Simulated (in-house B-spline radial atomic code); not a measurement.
# PBE hybrid excitations of Th4+

Method: PBE hybrid with 0.6 exact exchange. Computed with a B-spline radial code for spherical atoms: linear response of the closed shell [Xe] 4f14 5d10 6s2 6p6 with the functional's adiabatic kernel; scalar-relativistic (spin-free one-electron X2C), finite nucleus, no spin-orbit coupling, no double excitations, S, P, D and F terms only; shells from n = 4 respond. Only terms of natural parity with L up to 3 were computed.

Spin-orbit coupling is strong here, so these LS terms don't match observed levels.

Command:
```bash
python run_td.py task.json out
```
Settings (radii: box in bohr, nucleus in fm):
```
Z                        90
electrons                86
configuration            [Xe] 4f14 5d10 6s2 6p6
hamiltonian              x2c
method                   pbeh
box_radius               19.1
exact_exchange_fraction  0.6
rms_radius               5.7848
intervals                70
```

Time taken, with all properties: 5.5 s on 1 thread of Intel(R) Xeon(R) Platinum 8488C (Sapphire Rapids), on a shared host.

The lowest states, in the order of their Tamm-Dancoff energies; the method's threshold (minus the highest occupied level) is 59.34 eV. Labels give the largest channel, * marks a mixed state, and oscillator strengths are full-response dipole values. Semilocal kernels can invert the small singlet-triplet splittings of Rydberg terms. Energies in eV:

| state | full response | Tamm-Dancoff | oscillator strength |
| --- | --- | --- | --- |
| 6p → 5f 3D | 18.996 | 19.054 | - |
| 6p → 5f 1D | 22.319 | 22.570 | - |
| 6p → 6d 3P | 22.686 | 22.755 | - |
| 6p → 6d 3F | 23.122 | 23.264 | - |
| 6p → 6d 1F | 24.676 | 24.709 | - |
| 6p → 7s 3P | 27.164 | 27.176 | - |
| 6p → 7s 1P | 27.492 | 27.563 | 0.00645 |
| 6p → 6d 1P | 28.598 | 29.294 | 6.89 |
| 6p → 7p 3S | 32.97 | 32.99 | - |
| 6p → 7p 3D | ? | ? | - |
| 6p → 7p 1D | 34.00 | 34.01 | - |
| 6p → 7p 1S | 35.18 | 35.31 | - |
| 6p → 7d 3P | 41.19 | 41.19 | - |
| 6p → 7d 3F | ? | ? | - |
| 6p → 6f 3D | 41.54 | 41.54 | - |
| 6p → 7d 1F | 41.63 | 41.63 | - |

Where does 6p → 7p 3D lie?

At 33.73 eV in full response, 33.75 eV in Tamm-Dancoff.

Where does 6p → 7d 3F lie?

At 41.31 eV in full response, 41.33 eV in Tamm-Dancoff.

How large is the singlet-triplet splitting of 6p → 5f (D terms) in Tamm-Dancoff?

3.52 eV, from the unrounded values.

What polarisabilities and dispersion coefficient does the method give?

Dipole 7.535 bohr³, quadrupole 27.54 bohr⁵, C6 53.73 hartree·bohr⁶ for two such species.
